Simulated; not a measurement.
Geometry (Å), basis def2-TZVP:
```xyz
4

Lu    -0.03572     0.06494     0.15330
F     -1.52787    -1.18720    -0.35041
F      0.09492     1.59234    -1.14980
F      1.71472    -0.91747     0.29082
```

Output of a run of the program:

```
WARN dft: RAYON_NUM_THREADS=1 ignored (pool sized by the plan → 1); use --threads N
Functional definition: PBE
integrals: 0.14 GiB planned
1222 factors; their error is unknown
mean field: 0.95 GiB planned
mean field evaluation 1: about -41803.3015 eV, gradient 2.8e1 eV
mean field evaluation 2: about -41799.5482 eV, gradient 8.4e1 eV
mean field evaluation 4: about -41803.9461 eV, gradient 2.8e0 eV
mean field evaluation 8: about -41803.9660 eV, gradient 3.5e-2 eV
mean field evaluation 16: about -41803.9631 eV, gradient 1.0e-4 eV
mean field -41803.96309939 eV, -1536.2673081585 hartree, gradient 2.5e-5 eV, S^2 0.750500; 0 other end points of the search recorded, 0 dependent functions left out
the calculation of the forces begins
reference -41803.96316315 eV, -1536.2673105019 hartree; 36, 35 occupied and 153, 154 virtual orbitals, 1222 factors
Total energy: -41803.96316315 eV, -1536.2673105019 hartree
Atom 0 at    -0.035718     0.064943     0.153302 Å, force     0.007511    -0.013529    -0.032014 eV/Å
Atom 1 at    -1.527868    -1.187198    -0.350407 Å, force     0.043108     0.033089     0.009177 eV/Å
Atom 2 at     0.094920     1.592343    -1.149800 Å, force    -0.002523    -0.045086     0.031684 eV/Å
Atom 3 at     1.714723    -0.917471     0.290823 Å, force    -0.048095     0.025527    -0.008847 eV/Å
Dipole moment:     0.037123    -0.067496    -0.159330 e Å
```

Write an input that produces this run.

Several could match; the one computed here: 
Input:
```yaml
crystal:
  periodic: [false, false, false]
  atoms:
    - {symbol: Lu, position_ang: [-0.03571797, 0.06494287, 0.15330214]}
    - {symbol: F, position_ang: [-1.52786790, -1.18719848, -0.35040668]}
    - {symbol: F, position_ang: [0.09492039, 1.59234282, -1.14979992]}
    - {symbol: F, position_ang: [1.71472258, -0.91747144, 0.29082303]}
basis:
  gaussian:
    orbitals: def2-TZVP
hamiltonian:
  xc: {name: PBE}
total_charge: -1
magnetization: {spin_polarized: true, initial_magnetization: 1}
output: {forces: true}
```
